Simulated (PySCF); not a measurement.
Predicted microwave data (PBE0-D3(BJ)/def2-SVP geometry optimisation, gas phase, def2 core potentials past Kr in PySCF) for one isomer of C2H9SbSi:

```
Rotational constants : A = 3461, B = 2035, C = 1823 MHz
Dipole components    : |μa| = 0.73 D, |μb| = 0.00 D, |μc| = 0.63 D
Inertial defect      : -117.15 u·Å²
κ                    : -0.74
```

Question: Which structure is it? (One computed conformer of each.)
A. SbMe2(SiH3) (`[CH3][Sb]([CH3])[SiH3]`)
B. `[CH3:1][SbH:2][CH2:3][SiH3:4]` with C1–Sb2–C3–Si4 76°

Answer: A. It is [CH3][Sb]([CH3])[SiH3], an asymmetric top. The candidates at the same level (rigid rotor, commonest isotopes):

```csv
SMILES,A (MHz),B (MHz),C (MHz),μa (D),μb (D),μc (D),Δ (u·Å²),point group,rotor
[CH3][SbH][CH2][SiH3],5180,1445,1257,0.35,0.29,0.62,-45.25,C1,near-prolate asymmetric top
[CH3][Sb]([CH3])[SiH3],3461,2035,1823,0.73,0.00,0.63,-117.15,near Cs,asymmetric top
```

`[CH3][SbH][CH2][SiH3]` has A 50 % too high. No structure here is proved a minimum.

Of two timed runs behind this (PBE0-D3(BJ)/def2-SVP geometry optimisation; inputs of 13 atoms), the shorter took 22 s of wall time and the longer 36 s, on one thread of Arm Neoverse V2 or Intel Xeon 6975P-C. The hosts were shared with other jobs, which can slow a run.
